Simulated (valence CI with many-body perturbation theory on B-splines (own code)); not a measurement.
# Fr⁶⁴⁺: magnetic and hyperfine properties of the levels

Computed by relativistic CI+MBPT: five valence electrons over a frozen Dirac-Fock core [Ar], a basis of 7 s, 7 p, 8 d, 6 f, 4 g, 1 h functions for each j, with the one-electron correlation potential Σ1, the two-electron term Σ2, the three-electron term Σ3, Breit, model QED; selected CI, second order for the rest (own B-spline code, finite nucleus).

No measured spectrum was set against this ion. As an estimate, large intervals hold to a few tenths of a per cent, small ones and those within an open d or f shell to about a per cent. The list stops below the first excitations out of the core. Only levels of the ground parity were solved; by the run's estimate the other parity begins above the list, which can be wrong where configurations are misplaced.

A/g_I is the dipole constant over the nuclear g factor μ/I (μ in nuclear magnetons, uniformly magnetised nucleus), B/Q the quadrupole constant per barn. Both hold the static response of the core; the bare values leave it out. Large factors of s and p1/2 electrons are usually good to 5 to 10 %; those of open d and f shells near neutrality can be off by tens of per cent, and small factors of p3/2, d and f electrons come from cancelling terms and can be off by a factor of two or in sign, in half-filled shells by more. B is blank for J = 1/2, where it vanishes, and for nearly pure S terms. Energies count from the lowest level.

Levels are named by their leading jj configuration (3d3/2^4 stands for four electrons in 3d with j = 3/2), which in mixed levels can hold well under half, so a name can repeat and another be missing. Letters in brackets count levels of one name in rising energy.

| Level | E (cm⁻¹) | g | A/g_I (MHz) | A/g_I bare | B/Q (MHz/b) | B/Q bare |
| --- | --- | --- | --- | --- | --- | --- |
| (3d3/2^4 3d5/2) J=5/2 | 0 | 1.228 | 67200 | 68800 | 135000 | 135000 |
| (3d3/2^3 3d5/2^2) J=5/2 [a] | 1111400 | 1.312 | 38900 | 40800 | 44600 | 44600 |
| (3d3/2^3 3d5/2^2) J=7/2 [a] | 1218600 | 1.156 | 77200 | 78400 | 141000 | 142000 |
| (3d3/2^3 3d5/2^2) J=11/2 | 1224000 | 1.084 | 101000 | 102000 | -11700 | -12200 |
| (3d3/2^3 3d5/2^2) J=3/2 [a] | 1243500 | 1.110 | 102000 | 103000 | 116000 | 117000 |
| (3d3/2^3 3d5/2^2) J=9/2 | 1287800 | 1.120 | 89900 | 90900 | 146000 | 147000 |
| (3d3/2^3 3d5/2^2) J=5/2 [b] | 1331900 | 1.116 | 92500 | 93500 | -14500 | -14500 |
| (3d3/2^3 3d5/2^2) J=7/2 [b] | 1372000 | 1.056 | 111000 | 111000 | -159000 | -160000 |
| (3d3/2^3 3d5/2^2) J=1/2 | 1384800 | 1.718 | -54600 | -50600 |  |  |
| (3d3/2^3 3d5/2^2) J=3/2 [b] | 1566300 | 0.803 | 176000 | 176000 | -160000 | -161000 |
| (3d3/2^2 3d5/2^3) J=5/2 [a] | 2318400 | 1.327 | 25700 | 27700 | 5250 | 5290 |
| (3d3/2^2 3d5/2^3) J=11/2 | 2402500 | 1.086 | 98200 | 99000 | 1410 | 1430 |
| (3d3/2^2 3d5/2^3) J=7/2 | 2406500 | 1.202 | 65000 | 66400 | -3440 | -3470 |
| (3d3/2^2 3d5/2^3) J=9/2 | 2425000 | 1.135 | 84500 | 85500 | -8710 | -8770 |
| (3d3/2^2 3d5/2^3) J=13/2 | 2446400 | 1.060 | 106000 | 107000 | -59.6 | -46.7 |
| (3d3/2^2 3d5/2^3) J=1/2 | 2487100 | 0.403 | 297000 | 295000 |  |  |
| (3d3/2^2 3d5/2^3) J=3/2 | 2497000 | 1.150 | 81700 | 82900 | 1720 | 1690 |
| (3d3/2^2 3d5/2^3) J=5/2 [b] | 2502600 | 1.017 | 118000 | 119000 | -7930 | -7940 |

Time and hardware: the run behind this took 2.4 min (wall time) on one thread of Intel Xeon Platinum 8259CL (Skylake/Cascade Lake). The host was shared with other jobs, which can slow a run.
